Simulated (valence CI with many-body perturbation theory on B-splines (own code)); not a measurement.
**Energy levels of Hs LXXVII**

Method: relativistic CI+MBPT: four valence electrons over a frozen Dirac-Fock core [Ar] 3d10, a basis of 11 s, 11 p, 10 d, 8 f, 5 g, 2 h functions for each j, with the one-electron correlation potential Σ1 (screened to all orders), the two-electron term Σ2, the three-electron term Σ3, Breit, model QED; selected single and double excitations, second order for the rest, scaled by the run's own slope (own B-spline code, finite nucleus).

No measured spectrum was set against this ion. As an estimate, large intervals hold to a few tenths of a per cent, small ones and those within an open d or f shell to about a per cent. Among the levels kept, up to 580 cm⁻¹ of a level comes from second order outside the variational space, and about a tenth of that is noise between levels of different J, which matters for small intervals.

Levels 136 to 170 of 170, with energies above the lowest level, (4s^2 4p1/2^2) J=0. "Leading %" is the weight of the configuration and term that name the level; weights of strongly mixed levels are sums over their largest components and can fall short. In the jj column 3d3/2^4 stands for four electrons in 3d with j = 3/2. Lifetimes count E1, E2, E3, M1 and M2 decay at the calculated energies, and are blank where another channel may lead or the interval is too uncertain; long ones can be off by a factor of two.

```csv
No.,Configuration,Term,J,E (× 10³ cm⁻¹),Leading %,Lifetime,g,Second component,Leading jj
136,4s 4p2 4f,1F°,3,20185,11,44.4 fs,1.011,10 % 4s 4p 4d2 3G°,4s 4p1/2 4p3/2 4f5/2 (54 %)
137,4s 4p2 4f,3H°,6,20190,64,1.44 ps,1.213,36 % 4s 4p2 4f 5G°,4s 4p1/2 4p3/2 4f7/2 (99 %)
138,4s 4p2 4f,3F°,2,20207,32,336 fs,1.053,24 % 4s 4p2 4f 3D°,4s 4p1/2 4p3/2 4f7/2 (87 %)
139,4s 4p2 4f,3F°,4,20225,58,604 fs,1.183,13 % 4s 4p2 4f 1G°,4s 4p1/2 4p3/2 4f7/2 (93 %)
140,4s 4p2 4f,3G°,5,20228,61,1.07 ps,1.177,16 % 4s 4p2 4f 1H°,4s 4p1/2 4p3/2 4f7/2 (90 %)
141,4s 4p3,3P°,2,20246,44,62.7 fs,1.405,18 % 4s 4p3 5S°,4s 4p3/2^3 (87 %)
142,4s 4p2 4f,1F°,3,20261,33,462 fs,1.090,20 % 4s 4p2 4f 3D°,4s 4p1/2 4p3/2 4f7/2 (95 %)
143,4p2 4d2,3P,0,20303,59,1.95 ps,,24 % 4p2 4d2 5D,4p1/2^2 4d3/2^2 (99 %)
144,4s 4p2 4f,1D°,2,20320,42,351 fs,0.964,20 % 4s 4p2 4f 3F°,4s 4p1/2 4p3/2 4f7/2 (92 %)
145,4s 4p2 4f,1P°,1,20359,42,841 fs,0.882,37 % 4s 4p2 4f 3D°,4s 4p1/2 4p3/2 4f7/2 (93 %)
146,4s 4p2 4f,1G°,4,20377,35,77.6 fs,1.076,20 % 4s 4p2 4f 3G°,4s 4p1/2 4p3/2 4f7/2 (90 %)
147,4s 4p2 4f,3G°,5,20379,40,72.0 fs,1.086,28 % 4s 4p2 4f 1H°,4s 4p1/2 4p3/2 4f7/2 (95 %)
148,4s 4p2 4f,3D°,3,20383,46,63.2 fs,1.132,13 % 4s 4p2 4f 3G°,4s 4p1/2 4p3/2 4f7/2 (88 %)
149,4s 4p2 4f,3G°,4,20395,31,45.6 fs,1.152,23 % 4s 4p2 4f 3F°,4s 4p1/2 4p3/2 4f7/2 (97 %)
150,4s 4p2 4f,3P°,2,20413,39,73.2 fs,1.227,28 % 4s 4p2 4f 3D°,4s 4p1/2 4p3/2 4f7/2 (94 %)
151,4s 4p2 4f,3F°,3,20450,38,49.1 fs,1.100,21 % 4s 4p2 4f 1F°,4s 4p1/2 4p3/2 4f7/2 (96 %)
152,4s 4p3,1P°,1,20452,34,25.2 fs,1.157,25 % 4s 4p3 3D°,4s 4p3/2^3 (97 %)
153,4s2 4d 4f,3H°,4,20601,78,34.7 fs,0.829,14 % 4s2 4d 4f 1G°,4s^2 4d3/2 4f5/2 (94 %)
154,4s2 4d 4f,3F°,2,20660,54,31.1 fs,0.826,30 % 4s2 4d 4f 1D°,4s^2 4d3/2 4f5/2 (93 %)
155,4s2 4d 4f,3G°,3,20743,68,32.9 fs,0.821,21 % 4s2 4d 4f 1F°,4s^2 4d3/2 4f5/2 (94 %)
156,4s2 4d 4f,3D°,1,20830,42,31.9 fs,0.869,33 % 4s2 4d 4f 1P°,4s^2 4d3/2 4f5/2 (94 %)
157,4s 4p 4d2,5D°,4,20850,32,228 fs,1.290,17 % 4s 4p 4d2 5F°,4s 4p1/2 4d5/2^2 (95 %)
158,4s 4p 4d2,3D°,2,20911,26,257 fs,1.343,18 % 4s 4p 4d2 3P°,4s 4p1/2 4d5/2^2 (97 %)
159,4s 4p 4d2,3G°,5,20946,39,274 fs,1.200,20 % 4s 4p 4d2 5G°,4s 4p1/2 4d5/2^2 (94 %)
160,4s 4p 4d2,3D°,3,21011,29,257 fs,1.215,23 % 4s 4p 4d2 3F°,4s 4p1/2 4d5/2^2 (96 %)
161,4s2 4d 4f,3G°,4,21033,36,33.6 fs,1.064,27 % 4s2 4d 4f 1G°,4s^2 4d3/2 4f7/2 (93 %)
162,4s 4p 4d2,3P°,0,21047,75,267 fs,,18 % 4s 4p 4d2 5D°,4s 4p1/2 4d5/2^2 (98 %)
163,4s2 4d 4f,3F°,3,21067,34,47.0 fs,1.140,23 % 4s2 4d 4f 3D°,4s^2 4d3/2 4f7/2 (69 %)
164,4s 4p 4d2,3G°,4,21070,27,217 fs,1.061,18 % 4s 4p 4d2 1G°,4s 4p1/2 4d5/2^2 (94 %)
165,4s 4p 4d2,3F°,2,21076,25,206 fs,1.054,22 % 4s 4p 4d2 1D°,4s 4p1/2 4d5/2^2 (92 %)
166,4s2 4d 4f,3H°,5,21088,62,37.9 fs,1.034,23 % 4s2 4d 4f 1H°,4s^2 4d3/2 4f7/2 (92 %)
167,4s 4p 4d2,3P°,1,21092,30,217 fs,1.163,22 % 4s 4p 4d2 3D°,4s 4p1/2 4d5/2^2 (96 %)
168,4s 4p 4d2,3D°,3,21101,25,67.1 fs,1.143,13 % 4s2 4d 4f 3F°,4s 4p1/2 4d5/2^2 (67 %)
169,4s2 4d 4f,3P°,2,21133,50,32.8 fs,1.292,28 % 4s2 4d 4f 3D°,4s^2 4d3/2 4f7/2 (90 %)
170,4s 4p 4d2,3P°,1,21162,47,241 fs,1.290,19 % 4s 4p 4d2 1P°,4s 4p1/2 4d5/2^2 (97 %)
```

Where two levels of one J and parity lie close, their mixing, g and order are uncertain.

The calculation behind this took 2.1 min of wall time on one thread of Intel Xeon Platinum 8488C (Sapphire Rapids). The host was shared with other jobs.
